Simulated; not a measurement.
# Molecular dynamics of Si$_{16}$F, charge -1

Input file:

```yaml
accuracy: low
crystal:
  lattice:
    - [0.0, 5.43, 5.43]
    - [5.43, 0.0, 5.43]
    - [5.43, 5.43, 0.0]
  atoms:
    - { symbol: Si, position: [0.00111871, -0.0010619, 0.00112677] }
    - { symbol: Si, position: [0.12588483, 0.12203203, 0.12641646] }
    - { symbol: Si, position: [0.00035255, -0.00056337, 0.49991768] }
    - { symbol: Si, position: [0.12600283, 0.12450326, 0.62523374] }
    - { symbol: Si, position: [-9.076e-05, 0.49974227, 0.00099719] }
    - { symbol: Si, position: [0.12597023, 0.62590583, 0.12647633] }
    - { symbol: Si, position: [0.00052639, 0.50051254, 0.49978413] }
    - { symbol: Si, position: [0.12569792, 0.62561529, 0.62325464] }
    - { symbol: Si, position: [0.49914186, -0.00091397, 0.00091638] }
    - { symbol: Si, position: [0.62553244, 0.12543786, 0.12381792] }
    - { symbol: Si, position: [0.50020921, 0.00049288, 0.49817092] }
    - { symbol: Si, position: [0.62417283, 0.12406851, 0.62481872] }
    - { symbol: Si, position: [0.49903544, 0.50104315, 0.0010637] }
    - { symbol: Si, position: [0.62219565, 0.62578165, 0.12639503] }
    - { symbol: Si, position: [0.49955348, 0.50025737, 0.49997763] }
    - { symbol: Si, position: [0.62447243, 0.62629601, 0.62510691] }
    - { symbol: F, position: [0.74950875, 0.24853518, 0.75570205] }
total_charge: -1
basis:
  ecutwfc: 420.0
kpoints:
  mp_grid: { grid: [2, 2, 2] }
hamiltonian:
  xc: pbe
  pseudopotentials: { kind: paw, paw: { folder: soft_1 } }
scf:
  occupations: { method: fermi_dirac, width: 0.05 }
  lower_state_search: "off"
md:
  timestep: 2
  n_steps: 110
  ensemble: nvt_langevin
  temperature: 600.0
  initial_velocities: maxwell_boltzmann
  seed: 834389
  friction: 0.005
```

Command:

```bash
$ dft run input.yaml --threads 1 --pin off --max-ram 3072MiB --backend cpu --events-out ev --progress --plain --runs-dir out
```

It starts from a partly relaxed structure (largest force component 0.07 eV/Å).

Output, in part (step lines):

```
md step     0: t =     0.00 fs  T =   564.7 K  F+E_penalty+E_count = -10971.83783389 eV  E_kin = 1.240896 eV  (11 SCF iters)
md step     1: t =     2.00 fs  T =   546.2 K  F+E_penalty+E_count = -10971.81609438 eV  E_kin = 1.200282 eV  (7 SCF iters)
md step     2: t =     4.00 fs  T =   530.1 K  F+E_penalty+E_count = -10971.75098743 eV  E_kin = 1.164927 eV  (7 SCF iters)
md step     3: t =     6.00 fs  T =   496.8 K  F+E_penalty+E_count = -10971.64681889 eV  E_kin = 1.091569 eV  (7 SCF iters)
md step     4: t =     8.00 fs  T =   435.6 K  F+E_penalty+E_count = -10971.51389647 eV  E_kin = 0.957186 eV  (7 SCF iters)
md step     5: t =    10.00 fs  T =   390.2 K  F+E_penalty+E_count = -10971.36589052 eV  E_kin = 0.857524 eV  (5 SCF iters)
md step     6: t =    12.00 fs  T =   334.1 K  F+E_penalty+E_count = -10971.22048607 eV  E_kin = 0.734148 eV  (5 SCF iters)
md step     7: t =    14.00 fs  T =   294.7 K  F+E_penalty+E_count = -10971.09707906 eV  E_kin = 0.647643 eV  (5 SCF iters)
[... lines left out ...]
md step   110: t =   220.00 fs  T =   603.8 K  F+E_penalty+E_count = -10970.64868146 eV  E_kin = 1.326847 eV  (7 SCF iters)
```

The steps, from the saved trajectory:

```json
{"time (fs)": "0.0", "T (K)": "565", "potential energy less start (eV)": "0.000"}
{"time (fs)": "6.0", "T (K)": "497", "potential energy less start (eV)": "0.191"}
{"time (fs)": "12.0", "T (K)": "334", "potential energy less start (eV)": "0.617"}
{"time (fs)": "18.0", "T (K)": "233", "potential energy less start (eV)": "0.894"}
{"time (fs)": "24.0", "T (K)": "300", "potential energy less start (eV)": "0.835"}
{"time (fs)": "30.0", "T (K)": "419", "potential energy less start (eV)": "0.583"}
{"time (fs)": "36.0", "T (K)": "428", "potential energy less start (eV)": "0.471"}
{"time (fs)": "42.0", "T (K)": "416", "potential energy less start (eV)": "0.617"}
{"time (fs)": "48.0", "T (K)": "283", "potential energy less start (eV)": "0.912"}
{"time (fs)": "54.0", "T (K)": "268", "potential energy less start (eV)": "1.083"}
{"time (fs)": "60.0", "T (K)": "272", "potential energy less start (eV)": "1.117"}
{"time (fs)": "66.0", "T (K)": "291", "potential energy less start (eV)": "1.079"}
{"time (fs)": "72.0", "T (K)": "362", "potential energy less start (eV)": "0.988"}
{"time (fs)": "78.0", "T (K)": "347", "potential energy less start (eV)": "1.002"}
{"time (fs)": "84.0", "T (K)": "350", "potential energy less start (eV)": "1.111"}
{"time (fs)": "90.0", "T (K)": "372", "potential energy less start (eV)": "1.182"}
{"time (fs)": "96.0", "T (K)": "440", "potential energy less start (eV)": "1.168"}
{"time (fs)": "102.0", "T (K)": "445", "potential energy less start (eV)": "1.144"}
{"time (fs)": "108.0", "T (K)": "477", "potential energy less start (eV)": "1.144"}
{"time (fs)": "114.0", "T (K)": "470", "potential energy less start (eV)": "1.201"}
{"time (fs)": "120.0", "T (K)": "490", "potential energy less start (eV)": "1.167"}
{"time (fs)": "126.0", "T (K)": "545", "potential energy less start (eV)": "1.019"}
{"time (fs)": "132.0", "T (K)": "604", "potential energy less start (eV)": "0.912"}
{"time (fs)": "138.0", "T (K)": "553", "potential energy less start (eV)": "0.937"}
{"time (fs)": "144.0", "T (K)": "456", "potential energy less start (eV)": "1.047"}
{"time (fs)": "150.0", "T (K)": "491", "potential energy less start (eV)": "1.080"}
{"time (fs)": "156.0", "T (K)": "541", "potential energy less start (eV)": "1.051"}
{"time (fs)": "162.0", "T (K)": "566", "potential energy less start (eV)": "1.061"}
{"time (fs)": "168.0", "T (K)": "594", "potential energy less start (eV)": "1.099"}
{"time (fs)": "174.0", "T (K)": "567", "potential energy less start (eV)": "1.112"}
{"time (fs)": "180.0", "T (K)": "587", "potential energy less start (eV)": "1.036"}
{"time (fs)": "186.0", "T (K)": "585", "potential energy less start (eV)": "1.008"}
{"time (fs)": "192.0", "T (K)": "583", "potential energy less start (eV)": "1.042"}
{"time (fs)": "198.0", "T (K)": "571", "potential energy less start (eV)": "1.127"}
{"time (fs)": "204.0", "T (K)": "585", "potential energy less start (eV)": "1.201"}
{"time (fs)": "210.0", "T (K)": "562", "potential energy less start (eV)": "1.252"}
{"time (fs)": "216.0", "T (K)": "581", "potential energy less start (eV)": "1.231"}
```

All steps were run. A run of 0.22 ps of so small a system gives no equilibrium averages. Limits of this set-up: low accuracy level, charged cell in a uniform background, uncorrected.

Mean squared displacements from the first frame to the last, about the centre of mass: Si 0.04 Å², F 0.03 Å².

Last frame:

```xyz
17
Lattice="0.0000 5.4300 5.4300 5.4300 0.0000 5.4300 5.4300 5.4300 0.0000" Properties=species:S:1:pos:R:3
Si 0.074 -0.019 0.323
Si 1.302 1.626 1.437
Si 2.774 2.782 0.156
Si 3.821 4.244 1.676
Si 2.484 0.187 3.006
Si 3.876 1.327 4.442
Si 5.164 2.720 2.928
Si 6.618 4.119 4.262
Si -0.268 2.821 2.738
Si 1.077 4.025 4.049
Si 2.396 5.614 2.836
Si 3.962 6.684 4.146
Si 2.537 2.880 5.614
Si 3.841 4.267 7.014
Si 5.156 5.474 5.569
Si 6.521 6.961 6.887
F 5.172 8.126 5.628
```

Time of the run: 10 min on 1 thread of Arm Neoverse V2 (shared host), peak memory 0.6 GiB.
